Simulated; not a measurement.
A set of 12 reactions (isomerisation), with CCSD(T)/CBS values in kJ/mol:

| reaction | ΔE |
| --- | --- |
| `BNC(O)F` → `OCNBF` | -161.1 |
| `NB(N)CO` → `COB(N)N` | -106.0 |
| `CC/C=C\CC` → `C/C=C\CCC` | -2.1 |
| `CC(C)CC(C)C` → `CCCCC(C)C` | 5.0 |
| `CC/C=C\CC` → `C=CCCCC` | 4.3 |
| `C[SiH2]C(C)S` → `CC(C)S[SiH3]` | -28.1 |
| `O[SiH](S)[GeH3]` → `[OH][GeH]([SiH3])[SH]` | 67.0 |
| `C=CCC(F)Cl` → `CC/C=C(\F)Cl` | 7.1 |
| `CC/C=C\CC` → `CC(C)=C(C)C` | -0.9 |
| `[CH3][AlH][Cl]` → `[AlH2][CH2]Cl` | 253.6 |
| `C=C(C)C(C)C` → `CC/C=C\CC` | 12.1 |
| `FCOCCCl` → `COC(F)CCl` | -7.3 |

Isolated molecules relaxed with PBE0-D4/def2-TZVP; ΔE leaves out vibrations. CCSD(T)/CBS adds triple-zeta CCSD(T) − MP2 to the extrapolated MP2 energy (def2 sets, frozen cores). Double bonds are as drawn, so ΔE can hold a change between cis and trans. Functionals use def2-TZVPP. B3LYP here is the variant with VWN-RPA as its local correlation; programs differ in this. For Ge outer-core shells are correlated without core-valence functions, which leaves a few kJ/mol of doubt a bond. Scalar relativity is left out up to krypton. One conformer a species, not always the lowest.

Problem. Give the mean, mean absolute and largest difference (level minus CCSD(T)/CBS, kJ/mol) for: PBE-D4, PBE0-D4, B3LYP-D4, ωB97X-V, ωB97M-V, PBE, r2SCAN, HF/def2-TZVPP, MP2/def2-TZVPP, CCSD/def2-TZVPP, CCSD(T)/def2-TZVPP, SCS-MP2/def2-QZVPP, HF/CBS(def2), MP2/CBS(def2). (Estimate.)

Solution. The program gave:
```
             level  mean  mean absolute  largest
            PBE-D4  -1.2            5.4    -14.3
           PBE0-D4  -0.7            3.3    -10.9
          B3LYP-D4  -1.1            2.6     -5.7
           ωB97X-V  -0.5            2.4      9.5
           ωB97M-V   0.2            1.9      6.5
               PBE  -1.4            6.1    -16.2
            r2SCAN  -0.5            3.2    -11.0
     HF/def2-TZVPP  -1.1            7.6     19.6
    MP2/def2-TZVPP  -0.4            2.6      6.4
   CCSD/def2-TZVPP  -0.3            1.5     -4.9
CCSD(T)/def2-TZVPP  -0.3            1.2     -5.8
SCS-MP2/def2-QZVPP  -0.9            1.8     -4.4
      HF/CBS(def2)  -1.2            7.6     20.0
     MP2/CBS(def2)  -0.1            2.5      6.9
```

The largest T1 diagnostic in the set is 0.013, for `BNC(O)F` (customary mark 0.02).

CCSD(T)/CBS is a level of theory with its own doubt, and the functionals carry their triple-zeta basis error, so these figures describe this set and don't rank the functionals.

Wall times of runs on species here (7 to 23 atoms): PBE-D4/def2-TZVPP single point (21 runs), 1.4 to 16 s each on 2 to 4 threads, plus one NVIDIA H100 GPU for 9 of the runs; B97M-V/def2-TZVPP single point (12 runs), 3.8 to 15 s each on 2 to 4 threads, plus one NVIDIA H100 GPU for 6 of the runs; MP2/def2-QZVPP single point (21 runs), 4 to 38 s each on 2 to 4 threads, plus one NVIDIA H100 GPU for 9 of the runs; PBE0-D4/def2-TZVP vibrational analysis (6 runs), 58 s to 4 min each on 2 to 4 threads. They ran on various AMD EPYC and Arm Neoverse processors (where recorded). Some hosts and some GPUs were shared, and the program was a development build.
